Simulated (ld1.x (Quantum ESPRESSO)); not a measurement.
**Debugging a pseudopotential input (nickel, ld1.x (Quantum ESPRESSO) 7.5)**

Command:

```bash
ld1.x < Ni.in > Ni.out
```

Input:

```
&input
   title='Ni', zed=28., rel=1, dft='BP', iswitch=3,
   config='[Ar] 3d8 4s2 4p0',
   nld=3, rlderiv=1.35, eminld=-10.0, emaxld=5.0, deld=0.04
 /
 &inputp
   pseudotype=3, tm=.true., lloc=-1, rcloc=0.85,
   nlcc=.true., rcore=0.70,
   file_pseudopw='Ni.UPF', file_wfcaegen='ae.wfc', file_wfcncgen='nc.wfc', file_beta='beta', file_chi='chi', file_wfcusgen='us.wfc'
 /
6
3S  1  0   2.00   0.00  1.00  1.10  0.0
4S  2  0   2.00   0.00  1.00  1.10  0.0
3P  2  1   6.00   0.00  1.10  1.20  0.0
4P  3  1   0.00   0.00  1.10  1.20  0.0
3D  3  3   8.00   0.00  1.10  1.25  0.0
3D  3  2   0.00  -0.25  1.10  1.25  0.0
 &test
   configts(1)='3s2 3p6 3d8 4s2 4p0'
 /
```

This is an input that runs to its end, with one change: angular momentum of 3D typed wrongly. The unchanged file is no sound one. A Bessel basis up to 400 Ry misses an occupied level by 2.30 Ry, so cutoffs and ghosts were not judged. Its overlap operator is not positive definite in a basis up to 400 Ry (lowest eigenvalue p -0.28), so the file is unfit for use: the generalised eigenproblem breaks down once the basis is large enough, and its test numbers describe a broken file. The potential misses its own reference levels by up to 2.1 eV, so it is not fit for use.

How does the run end?

The program refuses the input: "read_psconfig: ps-label wrong?".

```
Program LD1 v.7.5

 %%%%%%%%%%%%%%%%%%%%%%%%%%%%%%%%%%%%%%%%%%%%%%%%%%%%%%%%%%%%%%%%%%%%%%%%%%%%%%
     Error in routine read_psconfig (5):
     ps-label wrong?
 %%%%%%%%%%%%%%%%%%%%%%%%%%%%%%%%%%%%%%%%%%%%%%%%%%%%%%%%%%%%%%%%%%%%%%%%%%%%%%

     stopping ...
```
